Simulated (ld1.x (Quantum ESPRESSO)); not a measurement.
# BLYP PAW dataset for technetium (Tc), scalar-relativistic all-electron reference.

The input file (ld1.x (Quantum ESPRESSO) 7.5):

```
&input
   title='Tc', zed=43., rel=1, dft='BLYP', iswitch=3,
   config='[Kr] 4d5 5s1.5 5p0',
   nld=3, rlderiv=3.30, eminld=-6.0, emaxld=5.0, deld=0.02
 /
 &inputp
   pseudotype=3, lpaw=.true., tm=.true., lloc=-1, rcloc=2.15,
   nlcc=.false.,
   which_augfun='BESSEL', rmatch_augfun=1.60,
   file_pseudopw='Tc.UPF', file_wfcaegen='ae.wfc', file_wfcncgen='nc.wfc', file_beta='beta', file_chi='chi', file_wfcusgen='us.wfc'
 /
6
5S  1  0   1.50   0.00  2.65  3.05  0.0
5S  1  0   0.00   1.15  2.65  3.05  0.0
4P  2  1   6.00   0.00  1.60  2.10  0.0
5P  3  1   0.00   0.00  1.60  2.10  0.0
4D  3  2   5.00   0.00  1.55  1.90  0.0
4D  3  2   0.00  -0.35  1.55  1.90  0.0
 &test
   configts(1)='4p6 4d5 5s1.5 5p0'
 /
```

Command:

```bash
ld1.x < Tc.in > Tc.out
```

Resulting log (shortened: banner, matrices, multipoles, cross overlaps and the repeated all-electron block are left out):

```
Program LD1 v.7.5
     --------------------------- All-electron run ----------------------------

     Tc
     scalar relativistic calculation

     atomic number is 43.00
     dft =BLYP   lsd =0 sic =0 latt =0  beta=0.20 tr2=1.0E-14
     Exchange-correlation= BLYP
                           (   1   3   1   3   0   0   0)
     mesh =1231 r(mesh) = 100.86670 a.u. xmin = -7.00 dx = 0.01250
     1 Ry =  13.60569312 eV, c = 137.03599908

     n l     nl                  e(Ry)          e(Ha)          e(eV)
     1 0     1S 1( 2.00)     -1534.3720      -767.1860    -20876.1942
     2 0     2S 1( 2.00)      -219.1323      -109.5662     -2981.4469
     2 1     2P 1( 6.00)      -196.1703       -98.0851     -2669.0329
     3 0     3S 1( 2.00)       -38.3607       -19.1803      -521.9236
     3 1     3P 1( 6.00)       -30.8255       -15.4127      -419.4018
     4 0     4S 1( 2.00)        -5.6489        -2.8244       -76.8567
     4 1     4P 1( 6.00)        -3.5869        -1.7934       -48.8018
     3 2     3D 1(10.00)       -18.6248        -9.3124      -253.4034
     4 2     4D 1( 5.00)        -0.7411        -0.3706       -10.0837
     5 0     5S 1( 1.50)        -0.5946        -0.2973        -8.0899
     5 1     5P 1( 0.00)        -0.2934        -0.1467        -3.9925

     final scf error:  6.8E-16 reached in  26 iterations

     Etot =   -8572.046023 Ry,   -4286.023012 Ha, -116628.627629 eV

     Ekin =    8851.777617 Ry,    4425.888809 Ha,  120434.569851 eV
     Encl =  -20646.293201 Ry,  -10323.146601 Ha, -280907.129424 eV
     Eh   =    3479.802831 Ry,    1739.901416 Ha,   47345.129449 eV
     Exc  =    -257.333270 Ry,    -128.666635 Ha,   -3501.197505 eV

     normalization and overlap integrals

     s(1S/1S) =  1.000000  <r> =   0.0343  <r2> =    0.0016  r(max) =   0.0224
     s(2S/2S) =  1.000000  <r> =   0.1496  <r2> =    0.0264  r(max) =   0.1257
     s(2P/2P) =  1.000000  <r> =   0.1304  <r2> =    0.0208  r(max) =   0.1004
     s(3S/3S) =  1.000000  <r> =   0.4155  <r2> =    0.1977  r(max) =   0.3730
     s(3P/3P) =  1.000000  <r> =   0.4165  <r2> =    0.2018  r(max) =   0.3638
     s(4S/4S) =  1.000000  <r> =   1.0567  <r2> =    1.2659  r(max) =   0.9525
     s(4P/4P) =  1.000000  <r> =   1.1718  <r2> =    1.5746  r(max) =   1.0266
     s(3D/3D) =  1.000000  <r> =   0.3991  <r2> =    0.1912  r(max) =   0.3131
     s(4D/4D) =  1.000000  <r> =   1.7027  <r2> =    3.5454  r(max) =   1.2697
     s(5S/5S) =  1.000000  <r> =   3.1591  <r2> =   11.3792  r(max) =   2.6880
     s(5P/5P) =  1.000000  <r> =   4.2041  <r2> =   20.3863  r(max) =   3.4515

     ------------------------ End of All-electron run ------------------------

     --------------------- Generating PAW atomic setup --------------------

      Generating local potential from pseudized AE potential:
      Matching radius rcloc =   2.1500

      Local pseudo, rcloc= 2.146 Estimated cut-off energy=     5.30 Ry

      Computing core charge for PAW:

       r > 0.72 : true rho core
       r < 0.72 : rho core = a sin(br)/r    a=  23.54  b=   3.62

      Integrated core pseudo-charge :   7.57
      Wfc-us  5S rcutus= 3.046  Estimated cut-off energy=     5.02 Ry
      Wfc-us  5S rcutus= 3.046  Estimated cut-off energy=     9.49 Ry
      Wfc-us  4P rcutus= 2.093  Estimated cut-off energy=    19.85 Ry
      Wfc-us  5P rcutus= 2.093  Estimated cut-off energy=    37.31 Ry
      Wfc-us  4D rcutus= 1.894  Estimated cut-off energy=    32.14 Ry
      Wfc-us  4D rcutus= 1.894  Estimated cut-off energy=    33.81 Ry

     Required augmentation: BESSEL   radius:    1.600000
     Suggested rho cutoff for augmentation:  38.30 Ry

     Estimated PAW energy = -352.144037 Ryd

     ------------------- End of pseudopotential generation -------------------

     Computing logarithmic derivative in   3.30379
     Computing logarithmic derivative in   3.30379
     Computing the partial wave expansion
     R is outside the sphere for l=    0 j= 0.00
     R is outside the sphere for l=    0 j= 0.00
     R is outside the sphere for l=    1 j= 0.00
     R is outside the sphere for l=    1 j= 0.00
     R is outside the sphere for l=    2 j= 0.00
     R is outside the sphere for l=    2 j= 0.00

     ---------------------- Testing the pseudopotential ----------------------

     Tc
     scalar relativistic calculation

     atomic number is 43.00   valence charge is 13.00
     dft = SLA  LYP  B88  BLYP   lsd =0 sic =0 latt =0  beta=0.20 tr2=1.0E-14
     mesh =1231 r(mesh) = 100.86670 xmin = -7.00 dx = 0.01250

     n l     nl             e AE (Ry)        e PS (Ry)    De AE-PS (Ry)
     2 1     4P   1( 6.00)       -3.58686       -3.59077        0.00390
     3 2     4D   1( 5.00)       -0.74114       -0.74328        0.00214
     1 0     5S   1( 1.50)       -0.59460       -0.59489        0.00029
     3 1     5P   1( 0.00)       -0.29345       -0.29435        0.00090

     eps = 4.9E-15  iter = 52

     Etot =   -8572.046023 Ry,   -4286.023012 Ha, -116628.627629 eV
     Etotps =  -352.145241 Ry,    -176.072620 Ha,   -4791.180077 eV

     Ekin =     175.690771 Ry,      87.845385 Ha,    2390.394715 eV
     Encl =    -361.396232 Ry,    -180.698116 Ha,   -4917.046233 eV
     Ehrt =      90.879504 Ry,      45.439752 Ha,    1236.478644 eV
     Ecxc =    -257.319283 Ry,    -128.659642 Ha,   -3501.007203 eV

     ---------------------- End of pseudopotential test ----------------------
```

Generation and configuration tests took about 2.6 s on one core of a shared server CPU.
